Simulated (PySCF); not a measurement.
PySCF input for Ga(Me)3(PH3) (C3H12GaP), SMILES P.[CH3][Ga]([CH3])[CH3] (of its parts, which are bonded in the computed structure), neutral, multiplicity 1, IEF-PCM-PBE0/def2-SVP. The structure is a stationary point at B3LYP-D3(BJ)/def2-SVP. The isomer is the one that the SMILES or the coordinates give; other isomers of the formula were not compared.

```python
import numpy as np
from pyscf import gto, scf, dft
from pyscf.solvent import pcm

mol = gto.M(
    atom='''
    Ga    0.00000000   -0.00000000    0.57606090
    C    -0.91211096    1.76690841    0.80688386
    H    -0.33392833    2.59673810    0.36872986
    H    -1.02245407    1.98109942    1.88427319
    H    -1.92360696    1.77617607    0.36906849
    C     1.98624305   -0.09354293    0.80688386
    H     2.22690946   -0.10507852    1.88427319
    H     2.50001708    0.77780445    0.36906849
    H     2.41580533   -1.00917864    0.36872986
    C    -1.07413209   -1.67336547    0.80688386
    H    -1.20445540   -1.87602091    1.88427319
    H    -0.57641012   -2.55398053    0.36906850
    H    -2.08187700   -1.58755948    0.36872986
    P     0.00000000   -0.00000000   -2.11734689
    H    -1.22922131    0.05033021   -2.82926953
    H     0.57102342   -1.08970198   -2.82926953
    H     0.65819789    1.03937178   -2.82926954
    ''',
    basis='def2-SVP',
    charge=0,
    spin=0,
    max_memory=1600,
    verbose=3,
)
mf = dft.RKS(mol, xc='pbe0').density_fit(auxbasis='def2-universal-jkfit')
mf.grids.level = 3
mf.conv_tol = 1e-9
mf.max_cycle = 100
mf.kernel()
res = {}
for name, eps in {'water': 78.355, '2-propanol': 19.264, 'dimethylsulfoxide': 46.826}.items():
    s = mf.PCM()
    s.with_solvent.method, s.with_solvent.eps, s.with_solvent.lebedev_order = 'IEF-PCM', eps, 17
    s.kernel(mf.make_rdm1())
    res[name] = (s.e_tot, eps, s.dip_moment(), s.mo_energy, s.converged)
    print(f'{name}: electrostatic solvation free energy {(s.e_tot - mf.e_tot) * 627.509474:.3f} kcal/mol')
```

It prints:

```
converged SCF energy = -2386.764658223

WARN: PCM is an experimental feature. It is still in testing.
Features and APIs may be changed in the future.

converged SCF energy = -2386.7708568328
Dipole moment(X, Y, Z, Debye): -0.00125,  0.00084, -4.15740
water: electrostatic solvation free energy -3.890 kcal/mol

WARN: PCM is an experimental feature. It is still in testing.
Features and APIs may be changed in the future.

converged SCF energy = -2386.77049456972
Dipole moment(X, Y, Z, Debye): -0.00098,  0.00059, -4.09890
2-propanol: electrostatic solvation free energy -3.662 kcal/mol

WARN: PCM is an experimental feature. It is still in testing.
Features and APIs may be changed in the future.

converged SCF energy = -2386.77077600484
Dipole moment(X, Y, Z, Debye): -0.00119,  0.00078, -4.14429
dimethylsulfoxide: electrostatic solvation free energy -3.839 kcal/mol
```

The run converged.
